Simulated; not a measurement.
Basis-set extrapolation for `O[SiH2]/C=C\[SiH2]O` (PBE0-D4/def2-TZVP geometry, frozen core). Multiplicity 1, RHF reference.

```json
{"": "HF", "def2-TZVPP": "-808.189272", "def2-QZVPP": "-808.218421"}
{"": "MP2 correlation", "def2-TZVPP": "-1.049637", "def2-QZVPP": "-1.128691"}
{"": "CCSD(T) correlation", "def2-TZVPP": "-1.142818", "def2-QZVPP": "not run"}
```

Energies in hartree. Use E(X) = E(∞) + A·exp(−7.88·√X) for Hartree–Fock and E(X) = E(∞) + B·X^(−2.97) for correlation, with X = 3 and 4, and add CCSD(T) minus MP2 of the smaller set to the MP2 limit.

Q: What is the CCSD(T) energy at the basis-set limit?

A: HF limit: -808.218421 + (-0.029149) × 0.13774 = -808.22244. MP2 limit: -1.128691 + (-0.079054) × 0.74074 = -1.18725. Higher-order term: -1.142818 − (-1.049637) = -0.09318. Total: -809.50287 hartree, 107.2 kcal/mol below CCSD(T)/def2-TZVPP.

Wall times of runs on this molecule (14 atoms): CCSD(T)/def2-TZVPP single point, 21 s; PBE0-D4/def2-TZVP relaxation, 77 s. They ran on one NVIDIA H100 GPU, with 2 threads of AMD EPYC 7R13. The hosts and some GPUs were shared, so the times are rough. The program was a development build.
